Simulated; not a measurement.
YC4⁺: single points at one geometry.

```yaml
crystal:
  periodic: [false, false, false]
  atoms:
    - {symbol: Y, position_ang: [2.337654, 0.309443, -0.311083]}
    - {symbol: C, position_ang: [-0.889558, -0.117677, 0.118413]}
    - {symbol: C, position_ang: [-2.182330, -0.289387, 0.290756]}
    - {symbol: C, position_ang: [0.373926, -0.470049, -0.513961]}
    - {symbol: C, position_ang: [0.360318, 0.567670, 0.415864]}
basis:
  gaussian: {orbitals: STO-3G}
total_charge: 1
hamiltonian: {xc: hf}
scf: {omitted_lower_state_checks: [starts]}
output: {orbitals: {seedname: orbitals}}
```

The file start.molden holds the orbitals of an earlier run on this structure, at another level or in another basis.

```sh
$ dft run in.yaml --threads 4 --pin off --events-out ev --progress --plain --max-ram 4787MiB
```

Shortened log:

```
Functional definition: HF
594 factors; integrals over basis functions are off by at most 9.7e-5 eV
mean field evaluation 1: about -93780.4933 eV, gradient 2.9e1 eV
mean field evaluation 2: about -93780.5816 eV, gradient 2.9e1 eV
mean field evaluation 4: about -93786.0885 eV, gradient 4.6e0 eV
mean field evaluation 8: about -93786.2647 eV, gradient 2.6e-4 eV
mean field -93786.26311230 eV, -3446.5815987647 hartree, gradient 3.7e-5 eV, S^2 0.000000; 0 other end points of the search recorded, 0 dependent functions left out
reference -93786.26311230 eV, -3446.5815987647 hartree; 31, 31 occupied and 16, 16 virtual orbitals, 594 factors
Total energy: -93786.26311230 eV, -3446.5815987647 hartree
Checks for a lower state left out: starts
```

It took 0.45 s on 4 threads of Intel Xeon Platinum 8259CL on a shared host.

First input, but with `gaussian: {orbitals: def2-TZVP, initial_orbitals: start.molden}`, `hamiltonian: {xc: {name: LC-wPBE}}` (abridged; 2.4 s):

```
Functional definition: LC-wPBE
mean field -5173.81425430 eV, -190.1341669084 hartree, gradient 1.6e-5 eV, S^2 0.000000
Total energy: -5173.81425431 eV, -190.1341669087 hartree
Checks for a lower state left out: starts
```

The first input with `gaussian: {orbitals: def2-TZVPP, initial_orbitals: start.molden}`, `correlation: {method: ccsd_t}` and without the key `hamiltonian` (abridged; 38 s):

```
Functional definition: HF
mean field evaluation 16: about -5135.0961 eV, gradient 4.6e0 eV
mean field -5140.64887939 eV, -188.9153618606 hartree, gradient 4.8e-6 eV, S^2 0.000000; unrestricted orbitals would lower it
4 core orbitals not correlated: weight in the atoms' cores, before any rotation towards them, 1.000 or more for the frozen orbitals, at most 0.000 for the correlated occupied ones
second order -21.50853333 eV of doubles, -0.00000000 eV of singles
cycle   1  -20.83216482 eV  change    6.8e-1 eV  update   1.7e-1
cycle   2  -21.52510411 eV  change   -6.9e-1 eV  update   7.9e-2
cycle   3  -21.77424251 eV  change   -2.5e-1 eV  update   4.1e-2
cycle   4  -21.79672268 eV  change   -2.2e-2 eV  update   1.7e-2
cycle   5  -21.78012325 eV  change    1.7e-2 eV  update   8.1e-3
cycle   6  -21.77982004 eV  change    3.0e-4 eV  update   4.5e-3
cycle   7  -21.78142330 eV  change   -1.6e-3 eV  update   1.9e-3
cycle   8  -21.78091653 eV  change    5.1e-4 eV  update   1.1e-3
cycle   9  -21.78052991 eV  change    3.9e-4 eV  update   4.9e-4
cycle  10  -21.78103727 eV  change   -5.1e-4 eV  update   2.5e-4
cycle  11  -21.78090017 eV  change    1.4e-4 eV  update   1.4e-4
cycle  12  -21.78075038 eV  change    1.5e-4 eV  update   6.7e-5
cycle  13  -21.78077368 eV  change   -2.3e-5 eV  update   3.5e-5
cycle  14  -21.78074150 eV  change    3.2e-5 eV  update   1.9e-5
perturbative correction -1.39580621 eV, -0.0512949323 hartree
Total energy: -5163.82542710 eV, -189.7670842793 hartree
Checks for a lower state left out: starts
```

As the first input, with `gaussian: {orbitals: def2-TZVP, initial_orbitals: start.molden}`, `hamiltonian: {xc: pbe0, dispersion: d4}` (abridged; 3.4 s):

```
Functional definition: PBE0
mean field -5172.07834342 eV, -190.0703733599 hartree, gradient 1.6e-5 eV, S^2 0.000000
Total energy: -5172.21533692 eV, -190.0754077785 hartree
Checks for a lower state left out: starts
```

Geometry: B3LYP-D4/def2-SVP.

In the def2 sets Y takes a core potential, while STO-3G treats all electrons; there is no spin–orbit coupling. LC-ωPBE has ω = 0.4 bohr⁻¹. Correlated methods freeze 4 core orbitals; core or outer-core shells of Y are correlated, in sets that lack core-valence functions. The restricted singlet is unstable towards broken spin symmetry in Hartree–Fock (as tested in another run); at HF/STO-3G, LC-ωPBE/def2-TZVP, PBE0-D4/def2-TZVP this wasn't settled. At CCSD(T)/def2-TZVPP the restricted singlet (for correlated methods, its reference) is unstable: a solution with broken spin symmetry lies lower. No other spin state of charge 1 was run. Another isomer (singlet) lies 2.90 eV lower at PBE0-D4/def2-TZVP; other spin states weren't run for this one.
